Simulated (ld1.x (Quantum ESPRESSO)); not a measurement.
Pseudopotential generation for V: TM, LDA (PZ), scalar-relativistic.

ld1.x (Quantum ESPRESSO) 7.5 was run on this input:

```
&input
   title='V', zed=23., rel=1, dft='PZ', iswitch=3,
   config='[Ar] 3d3 4s1.5 4p0',
   nld=3, rlderiv=2.55, eminld=-3.0, emaxld=5.0, deld=0.02
 /
 &inputp
   pseudotype=2, tm=.true., lloc=0,
   nlcc=.true., new_core_ps=.true.,
   file_pseudopw='V.UPF', file_wfcaegen='ae.wfc', file_wfcncgen='nc.wfc', file_beta='beta', file_chi='chi'
 /
3
4P  2  1   0.00   0.00  2.35  2.35  0.0
3D  3  2   3.00   0.00  1.90  1.90  0.0
4S  1  0   1.50   0.00  2.10  2.10  0.0
 &test
   configts(1)='3d3 4s1.5 4p0'
 /
```

Command:

```bash
ld1.x < V.in > V.out
```

Resulting log (shortened: banner, matrices, multipoles, cross overlaps and the repeated all-electron block are left out):

```
Program LD1 v.7.5
     --------------------------- All-electron run ----------------------------

     V
     scalar relativistic calculation

     atomic number is 23.00
     dft =PZ   lsd =0 sic =0 latt =0  beta=0.20 tr2=1.0E-14
     Exchange-correlation= PZ
                           (   1   1   0   0   0   0   0)
     mesh =1181 r(mesh) = 100.93793 a.u. xmin = -7.00 dx = 0.01250
     1 Ry =  13.60569312 eV, c = 137.03599908

     n l     nl                  e(Ry)          e(Ha)          e(eV)
     1 0     1S 1( 2.00)      -393.5749      -196.7875     -5354.8593
     2 0     2S 1( 2.00)       -44.4450       -22.2225      -604.7048
     2 1     2P 1( 6.00)       -37.2241       -18.6120      -506.4596
     3 0     3S 1( 2.00)        -5.4011        -2.7005       -73.4851
     3 1     3P 1( 6.00)        -3.4997        -1.7499       -47.6159
     3 2     3D 1( 3.00)        -0.6601        -0.3300        -8.9807
     4 0     4S 1( 1.50)        -0.5812        -0.2906        -7.9079
     4 1     4P 1( 0.00)        -0.3052        -0.1526        -4.1531

     final scf error:  5.3E-15 reached in  28 iterations

     Etot =   -1893.882671 Ry,    -946.941335 Ha,  -25767.586426 eV

     Ekin =    1910.428442 Ry,     955.214221 Ha,   25992.703118 eV
     Encl =   -4505.920282 Ry,   -2252.960141 Ha,  -61306.168596 eV
     Eh   =     787.680669 Ry,     393.840335 Ha,   10716.941462 eV
     Exc  =     -86.071500 Ry,     -43.035750 Ha,   -1171.062410 eV

     normalization and overlap integrals

     s(1S/1S) =  1.000000  <r> =   0.0666  <r2> =    0.0060  r(max) =   0.0435
     s(2S/2S) =  1.000000  <r> =   0.3091  <r2> =    0.1129  r(max) =   0.2565
     s(2P/2P) =  1.000000  <r> =   0.2745  <r2> =    0.0929  r(max) =   0.2074
     s(3S/3S) =  1.000000  <r> =   0.9506  <r2> =    1.0439  r(max) =   0.8204
     s(3P/3P) =  1.000000  <r> =   1.0181  <r2> =    1.2239  r(max) =   0.8411
     s(3D/3D) =  1.000000  <r> =   1.4149  <r2> =    2.6700  r(max) =   0.8843
     s(4S/4S) =  1.000000  <r> =   3.1533  <r2> =   11.3920  r(max) =   2.6565
     s(4P/4P) =  1.000000  <r> =   4.0525  <r2> =   18.9828  r(max) =   3.3686

     ------------------------ End of All-electron run ------------------------

     --------------------- Generating NC pseudopotential ---------------------

      Generating local pot.: lloc=0, matching radius rcloc =   2.1000

      Computing core charge for nlcc:

       r > 1.49 : true rho core
      Core charge pseudized with two Bessel functions
      Integrated core pseudo-charge :   8.81

      Wfc   4P  rcut= 2.374  Using Troullier-Martins method

      Wfc   3D  rcut= 1.896  Using Troullier-Martins method

     ------------------- End of pseudopotential generation -------------------

     Computing logarithmic derivative in   2.54282
     Computing logarithmic derivative in   2.54282
     Computing the partial wave expansion
       no projector for channel:   0
     R is outside the sphere for l=    1 j= 0.00
     R is outside the sphere for l=    2 j= 0.00

     ---------------------- Testing the pseudopotential ----------------------

     V
     scalar relativistic calculation

     atomic number is 23.00   valence charge is  5.00
     dft =PZ   lsd =0 sic =0 latt =0  beta=0.20 tr2=1.0E-14
     mesh =1181 r(mesh) = 100.93793 xmin = -7.00 dx = 0.01250

     n l     nl             e AE (Ry)        e PS (Ry)    De AE-PS (Ry)
     3 2     3D   1( 3.00)       -0.66007       -0.66007        0.00000
     1 0     4S   1( 1.50)       -0.58122       -0.58122       -0.00000
     2 1     4P   1( 0.00)       -0.30525       -0.30525       -0.00000

     eps = 9.6E-15  iter = 10

     Etot =   -1893.882671 Ry,    -946.941335 Ha,  -25767.586426 eV
     Etotps =   -25.012379 Ry,     -12.506190 Ha,    -340.310760 eV

     Ekin =      21.476535 Ry,      10.738267 Ha,     292.203141 eV
     Encl =     -15.269229 Ry,      -7.634614 Ha,    -207.748440 eV
     Ehrt =       9.553683 Ry,       4.776842 Ha,     129.984482 eV
     Ecxc =     -17.984215 Ry,      -8.992107 Ha,    -244.687708 eV
     (Ecc =     -12.967505 Ry,      -6.483753 Ha,    -176.431898 eV)
     Epseu=     -22.789154 Ry,     -11.394577 Ha,    -310.062234 eV

     ---------------------- End of pseudopotential test ----------------------
```

Generation and configuration tests took about 2.1 s on one core of a shared server CPU.

Transferability test of the new file with ld1.x, input:

```
&input
   title='V', zed=23., rel=1, dft='PZ', iswitch=2,
   config='[Ar] 3d3 4s1.5 4p0'
 /
 &test
   file_pseudo='V.UPF', nconf=10,
   configts(1)='3d3 4s1.5 4p0',
   configts(2)='3d3 4s2 4p0',
   configts(3)='3d3 4s1 4p0',
   configts(4)='3d3 4s0 4p0',
   configts(5)='3d4 4s0 4p0',
   configts(6)='3d3 4s0 4p2',
   configts(7)='3d2 4s0 4p0',
   configts(8)='3d4 4s1 4p0',
   configts(9)='3d3 4s1.5 4p0', lsdts(9)=1,
   configts(10)='3d3 4s2 4p0', lsdts(10)=1
 /
```

```bash
ld1.x < V.test.in > V.test.out
```

Pseudopotential blocks of its output, shortened (energy terms left out; the distinct warnings before each block abridged to one line each):

```
     ---------------------- Testing the pseudopotential ----------------------

     n l     nl             e AE (Ry)        e PS (Ry)    De AE-PS (Ry)
     3 2     3D   1( 3.00)       -0.66007       -0.66007        0.00000
     1 0     4S   1( 1.50)       -0.58122       -0.58122       -0.00000
     2 1     4P   1( 0.00)       -0.30525       -0.30525       -0.00000

     eps = 9.7E-16  iter =  9

     Etot =   -1893.882671 Ry,    -946.941335 Ha,  -25767.586426 eV
     Etotps =   -25.012379 Ry,     -12.506189 Ha,    -340.310747 eV

     ---------------------- End of pseudopotential test ----------------------

          ---------------------- Testing the pseudopotential ----------------------

     n l     nl             e AE (Ry)        e PS (Ry)    De AE-PS (Ry)
     3 2     3D   1( 3.00)       -0.39543       -0.39661        0.00118
     1 0     4S   1( 2.00)       -0.35668       -0.35660       -0.00008
     2 1     4P   1( 0.00)       -0.11246       -0.11242       -0.00004

     eps = 6.4E-15  iter = 12

     Etot =   -1894.116398 Ry,    -947.058199 Ha,  -25770.766454 eV
     Etotps =   -25.246102 Ry,     -12.623051 Ha,    -343.490714 eV
     dEtot_ae =      -0.233728 Ry
     dEtot_ps =      -0.233723 Ry,   Delta E=      -0.000005 Ry

     ---------------------- End of pseudopotential test ----------------------

          ---------------------- Testing the pseudopotential ----------------------

     n l     nl             e AE (Ry)        e PS (Ry)    De AE-PS (Ry)
     3 2     3D   1( 3.00)       -0.94936       -0.94862       -0.00073
     1 0     4S   1( 1.00)       -0.82069       -0.82102        0.00033
     2 1     4P   1( 0.00)       -0.51586       -0.51608        0.00022

     eps = 9.6E-15  iter = 12

     Etot =   -1893.532739 Ry,    -946.766369 Ha,  -25762.825365 eV
     Etotps =   -24.662354 Ry,     -12.331177 Ha,    -335.548421 eV
     dEtot_ae =       0.349932 Ry
     dEtot_ps =       0.350025 Ry,   Delta E=      -0.000093 Ry

     ---------------------- End of pseudopotential test ----------------------

          ---------------------- Testing the pseudopotential ----------------------

     n l     nl             e AE (Ry)        e PS (Ry)    De AE-PS (Ry)
     3 2     3D   1( 3.00)       -1.58646       -1.58892        0.00246
     1 0     4S   1( 0.00)       -1.31493       -1.31920        0.00427
     2 1     4P   1( 0.00)       -0.95100       -0.95426        0.00326

     eps = 9.1E-18  iter =  7

     Etot =   -1892.463673 Ry,    -946.231837 Ha,  -25748.279986 eV
     Etotps =   -23.591597 Ry,     -11.795799 Ha,    -320.980034 eV
     dEtot_ae =       1.418997 Ry
     dEtot_ps =       1.420781 Ry,   Delta E=      -0.001784 Ry

     ---------------------- End of pseudopotential test ----------------------

          BEWARE! Errors in PS-KS equations
     ---------------------- Testing the pseudopotential ----------------------

     n l     nl             e AE (Ry)        e PS (Ry)    De AE-PS (Ry)
     3 2     3D   1( 4.00)       -0.68067       -0.65521       -0.02545  !
     1 0     4S   1( 0.00)       -0.71455       -0.72195        0.00739  !
     2 1     4P   1( 0.00)       -0.43594       -0.44416        0.00822  !

     eps = 7.8E-16  iter =  9

     Etot =   -1893.574086 Ry,    -946.787043 Ha,  -25763.387913 eV
     Etotps =   -24.684921 Ry,     -12.342460 Ha,    -335.855459 eV
     dEtot_ae =       0.308585 Ry
     dEtot_ps =       0.327458 Ry,   Delta E=      -0.018873 Ry

     ---------------------- End of pseudopotential test ----------------------

          ---------------------- Testing the pseudopotential ----------------------

     n l     nl             e AE (Ry)        e PS (Ry)    De AE-PS (Ry)
     3 2     3D   1( 3.00)       -0.58043       -0.58463        0.00421
     1 0     4S   1( 0.00)       -0.47070       -0.47102        0.00032
     2 1     4P   1( 2.00)       -0.20038       -0.20034       -0.00004

     eps = 4.5E-15  iter = 15

     Etot =   -1893.601921 Ry,    -946.800960 Ha,  -25763.766630 eV
     Etotps =   -24.731368 Ry,     -12.365684 Ha,    -336.487400 eV
     dEtot_ae =       0.280750 Ry
     dEtot_ps =       0.281011 Ry,   Delta E=      -0.000261 Ry

     ---------------------- End of pseudopotential test ----------------------

          ---------------------- Testing the pseudopotential ----------------------

     n l     nl             e AE (Ry)        e PS (Ry)    De AE-PS (Ry)
     3 2     3D   1( 2.00)       -2.73507       -2.80813        0.07306  !
     1 0     4S   1( 0.00)       -2.03454       -2.06916        0.03461  !
     2 1     4P   1( 0.00)       -1.59207       -1.60438        0.01231  !

     eps = 8.1E-18  iter =  7

     Etot =   -1890.320566 Ry,    -945.160283 Ha,  -25719.121524 eV
     Etotps =   -21.411804 Ry,     -10.705902 Ha,    -291.322438 eV
     dEtot_ae =       3.562105 Ry
     dEtot_ps =       3.600574 Ry,   Delta E=      -0.038470 Ry

     ---------------------- End of pseudopotential test ----------------------

          ---------------------- Testing the pseudopotential ----------------------

     n l     nl             e AE (Ry)        e PS (Ry)    De AE-PS (Ry)
     3 2     3D   1( 4.00)       -0.19306       -0.17893       -0.01413  !
     1 0     4S   1( 1.00)       -0.29749       -0.30386        0.00637  !
     2 1     4P   1( 0.00)       -0.08375       -0.08830        0.00455

     eps = 7.6E-15  iter = 10

     Etot =   -1894.076606 Ry,    -947.038303 Ha,  -25770.225050 eV
     Etotps =   -25.194274 Ry,     -12.597137 Ha,    -342.785562 eV
     dEtot_ae =      -0.193935 Ry
     dEtot_ps =      -0.181896 Ry,   Delta E=      -0.012040 Ry

     ---------------------- End of pseudopotential test ----------------------

          ---------------------- Testing the pseudopotential ----------------------

     n l     nl             e AE (Ry)        e PS (Ry)    De AE-PS (Ry)
     3 2     3D   1( 3.00)       -0.71967       -0.72298        0.00331
     1 0     4S   1( 1.00)       -0.61072       -0.61056       -0.00016
     2 1     4P   1( 0.00)       -0.32395       -0.32382       -0.00013
     3 2     3D   2( 0.00)       -0.54675       -0.53655       -0.01020  !
     1 0     4S   2( 0.50)       -0.53078       -0.53027       -0.00051
     2 1     4P   2( 0.00)       -0.27468       -0.27464       -0.00004

     eps = 6.5E-15  iter =  8

     Etot =   -1894.021684 Ry,    -947.010842 Ha,  -25769.477802 eV
     Etotps =   -25.161518 Ry,     -12.580759 Ha,    -342.339892 eV
     dEtot_ae =      -0.139014 Ry
     dEtot_ps =      -0.149139 Ry,   Delta E=       0.010126 Ry

     ---------------------- End of pseudopotential test ----------------------

          ---------------------- Testing the pseudopotential ----------------------

     n l     nl             e AE (Ry)        e PS (Ry)    De AE-PS (Ry)
     3 2     3D   1( 3.00)       -0.45092       -0.45526        0.00433
     1 0     4S   1( 1.00)       -0.37587       -0.37574       -0.00013
     2 1     4P   1( 0.00)       -0.12153       -0.12143       -0.00010
     3 2     3D   2( 0.00)       -0.29191       -0.28300       -0.00891  !
     1 0     4S   2( 1.00)       -0.32800       -0.32780       -0.00020
     2 1     4P   2( 0.00)       -0.10093       -0.10109        0.00016

     eps = 2.1E-15  iter = 14

     Etot =   -1894.236068 Ry,    -947.118034 Ha,  -25772.394650 eV
     Etotps =   -25.375741 Ry,     -12.687870 Ha,    -345.254538 eV
     dEtot_ae =      -0.353398 Ry
     dEtot_ps =      -0.363362 Ry,   Delta E=       0.009964 Ry

     ---------------------- End of pseudopotential test ----------------------
```
